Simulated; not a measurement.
Ho(CH2SiH3)3 (C3H15HoSi3). Charge 0, multiplicity 5. Geometry PBE-D4/def2-SVP.

```
atom    x (Å)    y (Å)    z (Å)
 Ho1  -0.0287   0.2211   0.2949
  C2   1.5226   0.0660  -1.4996
 Si3   2.8395   0.8819  -0.5004
  H4   1.7366  -1.0051  -1.7092
  H5   1.2827   0.5889  -2.4483
  H6   2.1333   1.0933   0.8920
  H7   4.0634   0.1010  -0.1058
  H8   3.2105   2.2897  -0.8780
  C9  -0.5384  -1.9334   1.0582
Si10  -0.4749  -3.2014  -0.3172
 H11   0.1006  -2.2617   1.9120
 H12  -1.5881  -1.8570   1.4378
 H13  -1.1416  -2.6451  -1.5608
 H14   0.9563  -3.5073  -0.6953
 H15  -1.1517  -4.5265  -0.0380
 C16  -1.9823   1.4568  -0.2780
Si17  -1.7177   2.6314   1.1190
 H18  -1.8257   1.9245  -1.2755
 H19  -2.9713   0.9547  -0.2588
 H20  -2.6324   2.4679   2.3021
 H21  -0.3294   2.1695   1.6989
 H22  -1.4632   4.0909   0.8499
```

In the def2 sets Ho takes a core potential; there is no spin–orbit coupling. With an open 4f shell the SCF may have ended on a state above the lowest.

Task: Estimate the α-spin orbital energies around the gap (eV) with PBE-D4/def2-SVP, PBE-D4/def2-TZVP, r2SCAN-D4/def2-TZVP, PBE0-D4/def2-SVP, PBE0-D4/def2-TZVP.

Result: 
```csv
orbital,PBE-D4/def2-SVP,PBE-D4/def2-TZVP,r2SCAN-D4/def2-TZVP,PBE0-D4/def2-SVP,PBE0-D4/def2-TZVP
HOMO−5,-7.83,-7.88,-8.29,-9.30,-9.29
HOMO−4,-7.57,-7.64,-7.96,-8.88,-8.92
HOMO−3,-7.42,-7.47,-7.75,-8.69,-8.71
HOMO−2,-5.78,-5.84,-6.08,-6.98,-7.00
HOMO−1,-5.52,-5.59,-5.87,-6.75,-6.76
HOMO,-5.43,-5.50,-5.77,-6.66,-6.67
LUMO,-1.96,-2.05,-2.00,-1.38,-1.44
LUMO+1,-1.38,-1.52,-1.47,-0.81,-0.90
LUMO+2,-0.82,-0.97,-0.89,-0.21,-0.31
LUMO+3,-0.75,-0.88,-0.87,-0.15,-0.24
LUMO+4,-0.47,-0.68,-0.53,0.17,-0.02
LUMO+5,-0.38,-0.57,-0.31,0.26,0.11
β HOMO,-5.36,-5.43,-5.70,-6.61,-6.62
β LUMO,-4.38,-4.48,-3.20,-1.25,-1.31
```

Wall-clock times with 22 atoms in the input: PBE-D4/def2-SVP single point, 51 s; PBE-D4/def2-TZVP single point, 2.4 min; PBE0-D4/def2-SVP single point, 2.5 min; r2SCAN-D4/def2-TZVP single point, 5.6 min; PBE0-D4/def2-TZVP single point, 20 min. They ran on 4 threads of Intel Xeon. Launch command: `dft run in.yaml --threads 4 --pin off --events-out ev --progress --plain --max-ram 9574MiB`. Each time covers all that its run computed. The hosts were shared with other jobs. The program was a development build.
